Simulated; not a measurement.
# C2F2Ge: structure from calculated spectroscopic constants

These gas-phase data were calculated for one isomer of C2F2Ge at B3LYP-D3(BJ)/def2-SVP (harmonic, unscaled wavenumbers; equilibrium rotational constants with average atomic masses):

* rotational constants: 11.7, 1.253, 1.132 GHz
* all wavenumbers above 1500 cm⁻¹: 2300
* dipole moment: 2.01 D (PBE0/def2-TZVPD)

Candidates:

(1) `FC(F)=[C]=[Ge]`, a singlet
(2) `FC#[C][Ge][F]`, a singlet

**Question.** Which structure fits?

**Answer.** Candidate (2). The band at 2300 cm⁻¹ lies where the C≡C stretch is expected; (1) has no mode between 2050 and 2400 cm⁻¹.

The same quantities for all candidates:

```tsv
	rotational constants (GHz)	wavenumbers above 1500 cm⁻¹	dipole (D)	E above the lowest, B3LYP-D3(BJ)/def2-SVP (kcal/mol)
(1)	11.7, 1.243, 1.124	1796	1.56	11.8
(2)	11.7, 1.253, 1.132	2300	2.01	0.0
```

Programs: an electronic-structure code.

Time and hardware: 6 timed runs behind this (inputs of 5 atoms) took 13 to 68 s of wall time each (median 16 s), on one thread of Arm Neoverse V1. The hosts were shared with other jobs. The program was a development build.
